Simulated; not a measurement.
Relaxations of different proposals for one formula. NH5. Multiplicity 1 throughout.

Method: frozen-core CCSD(T)/def2-TZVP, restricted.

```
                  start                                              first stationary point                                              final structure  point group  ΔE (kcal/mol)
-  --------------------  ------------------------------------------------------------------  -----------------------------------------------------------  -----------  -------------
A      square pyramidal                           saddle of order 3 (C4v; square pyramidal)  complex of H3N + H2 (closest contact N···H 2.9 Å), N.[H][H]          C3v            0.0
B     pentagonal planar  saddle of order 3 (C2v; planar with angles of 104°, 104° and 152°)  complex of H3N + H2 (closest contact N···H 2.9 Å), N.[H][H]          C3v            0.0
C  trigonal bipyramidal                           first-order saddle (D3h; trigonal planar)  complex of H3N + H2 (closest contact N···H 2.9 Å), N.[H][H]          C3v            0.0
```

A symmetric start tends to keep its symmetry and may stop on a saddle point; such points were followed down their imaginary modes. The shapes given for the saddles of B and C count only the three H atoms nearest N. B's saddle is an NH unit between two H2 units. C's is a planar NH3 with the two axial H atoms drawn out to 1.73 Å from N; its T1 diagnostic is 0.032, so the restricted single-reference description of that point is doubtful. ΔE is the electronic energy of the final structure above the lowest one found. Bonds are judged by distance (1.2 times the sum of covalent radii, 1.32 for bridging hydrogen, 1.5 where pieces are held stiffly; atoms across a flat four-ring of two O, N, S or halogen bridges, and doubly bridged s-block atoms, are not joined). A few starts can't show that the lowest structure is among them.
Distances between the pieces and their soft modes are only loosely converged.
